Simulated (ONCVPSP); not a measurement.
**Building the ONCV potential for Br (LDA (Perdew-Zunger), scalar-relativistic).**

Input for ONCVPSP 4.0.1:

```
# ATOM AND REFERENCE CONFIGURATION
# atsym  z   nc   nv     iexc    psfile
  Br 35.00    6    2        3      upf
#
#   n    l    f
    1    0    2.00
    2    0    2.00
    2    1    6.00
    3    0    2.00
    3    1    6.00
    3    2   10.00
    4    0    2.00
    4    1    5.00
#
# PSEUDOPOTENTIAL AND OPTIMIZATION
# lmax
    2
#
#   l,   rc,      ep,       ncon, nbas, qcut
    0    1.30    0.00    4    7    4.70
    1    1.60    0.00    4    9    4.60
    2    1.70    0.19    5    8    6.20
#
# LOCAL POTENTIAL
# lloc, lpopt,  rc(5),   dvloc0
    4    1    1.25    0.00
#
# VANDERBILT-KLEINMAN-BYLANDER PROJECTORs
# l, nproj, debl
    0    2    3.70
    1    2    3.40
    2    2    0.30
#
# MODEL CORE CHARGE
# icmod, fcfact, rcfact
    0    0.00    0.00
#
# LOG DERIVATIVE ANALYSIS
# epsh1, epsh2, depsh
   -2.00    5.00    0.02
#
# OUTPUT GRID
# rlmax, drl
    6.00    0.01
#
# TEST CONFIGURATIONS
# ncnf
    4
# nvcnf
#   n    l    f
    2
    4    0    2.00
    4    1    4.00
#
    2
    4    0    2.00
    4    1    3.00
#
    2
    4    0    2.00
    4    1    2.00
#
    2
    4    0    2.00
    4    1    1.00
#
```

Command:

```bash
oncvpsp.x < Br.dat > Br.out
```

Output (shortened: citation, most of the input echo, consistency checks and plot data are left out):

```
ONCVPSP  (Optimized Norm-Conservinng Vanderbilt PSeudopotential)
scalar-relativistic version 4.0.1

#   n    l    f        energy (Ha)
    1    0    2.00    -4.8861710E+02
    2    0    2.00    -6.3596686E+01
    2    1    6.00    -5.6147926E+01
    3    0    2.00    -8.7168384E+00
    3    1    6.00    -6.3653705E+00
    3    2   10.00    -2.4622404E+00
    4    0    2.00    -7.4680329E-01
    4    1    5.00    -2.9425514E-01

Reference configufation results
  iterations    24
  all-electron total energy (Ha)   -2.60311367D+03

Begin loop to  construct optimized pseudo wave functions
and semi-local pseudopoentials for all angular momenta

   Wellstate for l =  0  n =  6
     eigenvalue =   2.9532
     asymptotic potential =   3.4532
     half-point radius =  3.0097

Calculating optimized projector #   1

 for l=   0

    Fraction of norm inside rc  0.283033
    Optimizing pswf for qcut=   4.70 a_B^-1,  ecut=  11.04 Ha
    Residual kinetic energy error=  2.98D-03 Ha

    Energy error per electron        Cutoff
         Ha          eV             Ha
         0.01000     0.27211        9.14
         0.00100     0.02721       16.14
         0.00010     0.00272       41.73
         0.00001     0.00027       73.90

Calculating optimized projector #   2

 for l=   0

    Fraction of norm inside rc  0.080002
    Optimizing pswf for qcut=   4.70 a_B^-1,  ecut=  11.04 Ha
    Residual kinetic energy error=  1.72D-02 Ha

    Energy error per electron        Cutoff
         Ha          eV             Ha
         0.01000     0.27211       20.10
         0.00100     0.02721       88.63
         0.00010     0.00272      105.81
         0.00001     0.00027      141.08

   Wellstate for l =  1  n =  6
     eigenvalue =   3.1057
     asymptotic potential =   3.6057
     half-point radius =  3.1991

Calculating optimized projector #   1

 for l=   1

    Fraction of norm inside rc  0.307869
    Optimizing pswf for qcut=   4.59 a_B^-1,  ecut=  10.55 Ha
    Residual kinetic energy error=  1.28D-03 Ha

    Energy error per electron        Cutoff
         Ha          eV             Ha
         0.01000     0.27211        3.68
         0.00100     0.02721       11.47
         0.00010     0.00272       72.50
         0.00001     0.00027      106.04

Calculating optimized projector #   2

 for l=   1

    Fraction of norm inside rc  0.104063
    Optimizing pswf for qcut=   4.59 a_B^-1,  ecut=  10.55 Ha
    Residual kinetic energy error=  8.47D-03 Ha

    Energy error per electron        Cutoff
         Ha          eV             Ha
         0.01000     0.27211       10.30
         0.00100     0.02721       20.46
         0.00010     0.00272       58.54
         0.00001     0.00027      124.50

   Wellstate for l =  2  n =  4
     eigenvalue =   0.1900
     asymptotic potential =   0.6900
     half-point radius =  6.8146

   Wellstate for l =  2  n =  5
     eigenvalue =   0.4900
     asymptotic potential =   0.9900
     half-point radius =  7.6034

Calculating optimized projector #   1

 for l=   2

    Fraction of norm inside rc  0.056902
    Optimizing pswf for qcut=   6.20 a_B^-1,  ecut=  19.20 Ha
    Residual kinetic energy error=  8.59D-04 Ha

    Energy error per electron        Cutoff
         Ha          eV             Ha
         0.01000     0.27211        5.17
         0.00100     0.02721       18.45
         0.00010     0.00272       65.68
         0.00001     0.00027       78.67

Calculating optimized projector #   2

 for l=   2

    Fraction of norm inside rc  0.074792
    Optimizing pswf for qcut=   6.20 a_B^-1,  ecut=  19.20 Ha
    Residual kinetic energy error=  6.89D-04 Ha

    Energy error per electron        Cutoff
         Ha          eV             Ha
         0.01000     0.27211        4.82
         0.00100     0.02721       14.36
         0.00010     0.00272       88.71
         0.00001     0.00027      103.80

Construct Vanderbilt / Kleinmman-Bylander projectors

B matrix Hermiticity error, ll=   0
   1   2   -3.1928E-04

  Orthonormal projector coefficients  1.5506E+01  3.0402E+00

B matrix Hermiticity error, ll=   1
   1   2   -2.4354E-04

  Orthonormal projector coefficients  5.3551E+00  1.0719E+00

B matrix Hermiticity error, ll=   2
   1   2    5.0281E-06

  Orthonormal projector coefficients -3.1150E+01  1.2787E+00

Pseudoatom total energy  -13.417040

Diagnostic tests using Vanderbilt-Kleinman-Bylander pseudopotentials
  1 or more projectors used as specified by nproj input data

   l    rcore       rmatch      e in        delta e   norm test  slope test

   0   1.3015089   1.3410256  -0.7468033  -0.0000044   1.0000547   1.0000021
   0   1.3015089   1.3410256   2.9531967   0.0000148   1.0004770   1.0004770

   1   1.6046358   1.6533560  -0.2942551  -0.0000003   1.0000381   0.9995674
   1   1.6046358   1.6533560   3.1057449   0.0000065   1.0003415   1.0003415

   2   1.7035555   1.7552791   0.1900000   0.0000115   1.0001261   1.0001261
   2   1.7035555   1.7552791   0.4900000   0.0000138   1.0001087   1.0001087

 Testing for bound ghosts
   n   l    E NL Schr. Eq   E Basis Diag.   E Cutoff

   1   0       -0.746808       -0.734365    109.88

   2   1       -0.294255       -0.281623    152.78

       2                       -1.683516    117.70  WARNING - GHOST(-)

 Testing for highly-localized positive-energy ghosts
       l    <radius>/rc     E Basis Diag.   E Cutoff

       0        0.802115        5.435724    109.88  WARNING - GHOST(+)

       2        0.643973       51.219377    117.70  WARNING - GHOST(+)

Test configuration 0

   n   l     f        eae           eps        diff
   1   0  2.0000 -488.61710195
   2   0  2.0000  -63.59668573
   2   1  6.0000  -56.14792646
   3   0  2.0000   -8.71683836
   3   1  6.0000   -6.36537054
   3   2 10.0000   -2.46224040
   4   0  2.0000   -0.74680329   -0.74680768   -4.39D-06
   4   1  5.0000   -0.29425514   -0.29425548   -3.45D-07

    Total energies and differences
      AE_ref= -2.60311367D+03  AE_tst= -2.60311367D+03  dif=  0.00D+00
      PS_ref= -1.34170403D+01  PS_tst= -1.34170403D+01  dif= -1.78D-15
      PSP excitation error=  1.78D-15

Test configuration 1

   n   l     f        eae           eps        diff
   1   0  2.0000 -489.03526563
   2   0  2.0000  -64.01132544
   2   1  6.0000  -56.56306219
   3   0  2.0000   -9.12920121
   3   1  6.0000   -6.77762297
   3   2 10.0000   -2.87382600
   4   0  2.0000   -1.12423298   -1.12395428    2.79D-04
   4   1  4.0000   -0.64809506   -0.64793148    1.64D-04

    Total energies and differences
      AE_ref= -2.60311367D+03  AE_tst= -2.60264664D+03  dif=  4.67D-01
      PS_ref= -1.34170403D+01  PS_tst= -1.29499938D+01  dif=  4.67D-01
      PSP excitation error= -2.44D-05

Test configuration 2

   n   l     f        eae           eps        diff
   1   0  2.0000 -489.52115582
   2   0  2.0000  -64.49050973
   2   1  6.0000  -57.04316123
   3   0  2.0000   -9.60383916
   3   1  6.0000   -7.25202792
   3   2 10.0000   -3.34700166
   4   0  2.0000   -1.54598018   -1.54486673    1.11D-03
   4   1  3.0000   -1.04484263   -1.04413636    7.06D-04

    Total energies and differences
      AE_ref= -2.60311367D+03  AE_tst= -2.60180349D+03  dif=  1.31D+00
      PS_ref= -1.34170403D+01  PS_tst= -1.21070744D+01  dif=  1.31D+00
      PSP excitation error=  2.15D-04

Test configuration 3

   n   l     f        eae           eps        diff
   1   0  2.0000 -490.06582943
   2   0  2.0000  -65.02486025
   2   1  6.0000  -57.57889922
   3   0  2.0000  -10.13097766
   3   1  6.0000   -7.77878712
   3   2 10.0000   -3.87191524
   4   0  2.0000   -2.00272749   -1.99968758    3.04D-03
   4   1  2.0000   -1.47599618   -1.47392724    2.07D-03

    Total energies and differences
      AE_ref= -2.60311367D+03  AE_tst= -2.60054588D+03  dif=  2.57D+00
      PS_ref= -1.34170403D+01  PS_tst= -1.08505455D+01  dif=  2.57D+00
      PSP excitation error=  1.29D-03

Test configuration 4

   n   l     f        eae           eps        diff
   1   0  2.0000 -490.66383793
   2   0  2.0000  -65.60856530
   2   1  6.0000  -58.16451103
   3   0  2.0000  -10.70446222
   3   1  6.0000   -8.35172414
   3   2 10.0000   -4.44235223
   4   0  2.0000   -2.48816233   -2.48108252    7.08D-03
   4   1  1.0000   -1.93549740   -1.93038714    5.11D-03

    Total energies and differences
      AE_ref= -2.60311367D+03  AE_tst= -2.59884255D+03  dif=  4.27D+00
      PS_ref= -1.34170403D+01  PS_tst= -9.15032149D+00  dif=  4.27D+00
      PSP excitation error=  4.39D-03
```

Note: ghosts flagged at negative energy: d at -45.8 eV; GHOST(+) flagged for s at 147.9 eV. A true bound ghost makes a file unfit for plane-wave use.

The run took about 3.7 s on one core of a shared server CPU.
